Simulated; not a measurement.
CH₄ClNSeSi, SMILES `[SiH3]NC(Cl)=[Se]`, relaxed with RKS PBE0-D4/def2-TZVP in the Gaussian-basis code of the program from a PBE-D4/def2-SVP geometry. The force threshold is 0.005 eV/Å; the program also tests the step.

Total charge 0; spin multiplicity 1.

Start:

```xyz
9

Si    0.892   -0.183    0.979
N    -0.515   -0.397   -0.122
C    -0.892    0.389   -1.161
Cl    0.229    1.762   -1.342
Se   -2.299    0.143   -2.235
H     2.184   -0.249    0.224
H     0.761   -1.363    1.897
H     0.784    1.095    1.752
H    -1.143   -1.198    0.008
```

```
        step  energy (eV)  largest force (eV/Å)  largest move (Å)
           1  -88325.9537                 0.573             0.000
           2  -88325.9980                 0.298             0.029
           3  -88326.0058                 0.129             0.012
           4  -88326.0059                 0.117             0.001
5 (rejected)  -88326.0045                 0.155             0.020
           6  -88326.0068                 0.012             0.009
           7  -88326.0068                 0.005             0.001
           8  -88326.0068                 0.001             0.001
```

End:

```xyz
9

Si    0.879   -0.186    0.970
N    -0.501   -0.389   -0.117
C    -0.871    0.390   -1.142
Cl    0.215    1.739   -1.335
Se   -2.271    0.141   -2.206
H     2.152   -0.248    0.220
H     0.749   -1.351    1.877
H     0.770    1.080    1.727
H    -1.123   -1.177    0.007
```

Hardware: 4 threads of a server CPU on a shared host. Wall time 39 s, peak host memory 0.69 GiB.
